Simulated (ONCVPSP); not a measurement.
Scattering properties, ONCV potential for Pb

ONCVPSP 4.0.1 input, shortened (lines: element, Z, core and valence counts, functional; n l f; lmax; l rc ep ncon nbas qcut; lloc lpopt rc5 dvloc0; l nproj debl; icmod fcfact rcfact), PBEsol, scalar-relativistic:

```
  Pb 82.00   10    5  -116133      upf
    1    0    2.00
    2    0    2.00
    2    1    6.00
    3    0    2.00
    3    1    6.00
    3    2   10.00
    4    0    2.00
    4    1    6.00
    4    2   10.00
    4    3   14.00
    5    0    2.00
    5    1    6.00
    5    2   10.00
    6    0    2.00
    6    1    2.00
    2
    0    1.20    0.00    5    9    8.40
    1    1.45    0.00    4    7    7.40
    2    1.20    0.00    4    7    7.40
    2    5    1.20    0.00
    0    2    0.80
    1    2    2.50
    2    0    1.10
    3    5.50    1.40
```

The phase is arctan(r·R′/R) of the radial function R(r), unwrapped; energies in Ha, scanned from -7 to 5 Ha. A pole is an energy at which the radial function vanishes at the test radius. The pseudo phase is shifted by a multiple of π to meet the all-electron one at the reference energy, and phase errors are pseudo minus all-electron; the curves can meet again beyond the range given. Levels narrower than the energy grid can be missing from the lists of poles.

Task: For each channel, where are the poles, and over which energies does the pseudopotential scatter like the atom?

Result:

```csv
channel,radius (bohr),reference energy (Ha),"poles, all-electron","poles, pseudo",unbroken range about the reference energy with phases within 0.05 rad,phase error 1 Ha above the reference energy (rad)
s,1.22,-0.44,-3.69,-3.69,the whole range,-0.000
p,1.47,-0.13,-2.33,"-2.34, 3.25",below 1.5,-0.005
d,1.22,-0.78,3.52,3.33,the whole range,-0.001
```

Phases in the p channel:

```tsv
E (Ha)	all-electron	pseudo
-6.96	1.264	1.260
-6.64	1.244	1.240
-6.32	1.220	1.215
-6.00	1.189	1.183
-5.68	1.148	1.142
-5.36	1.092	1.085
-5.04	1.007	0.999
-4.72	0.869	0.859
-4.40	0.608	0.596
-4.08	0.079	0.067
-3.76	-0.646	-0.650
-3.44	-1.105	-1.106
-3.12	-1.333	-1.333
-2.80	-1.460	-1.460
-2.48	-1.542	-1.543
-2.16	-1.601	-1.602
-1.84	-1.648	-1.649
-1.52	-1.688	-1.689
-1.20	-1.725	-1.726
-0.88	-1.760	-1.761
-0.56	-1.796	-1.797
-0.24	-1.835	-1.835
0.08	-1.877	-1.877
0.40	-1.927	-1.928
0.72	-1.988	-1.990
1.04	-2.064	-2.074
1.36	-2.166	-2.194
1.68	-2.305	-2.389
2.00	-2.503	-2.746
2.32	-2.783	-3.387
2.64	-3.139	-4.063
2.96	-3.503	-4.474
3.28	-3.800	-4.734
3.60	-4.012	-4.950
3.92	-4.159	-5.187
4.24	-4.264	-5.503
4.56	-4.342	-5.939
4.88	-4.401	-6.427
```

The ONCVPSP run behind this took 4.3 s on one thread (processor not recorded).
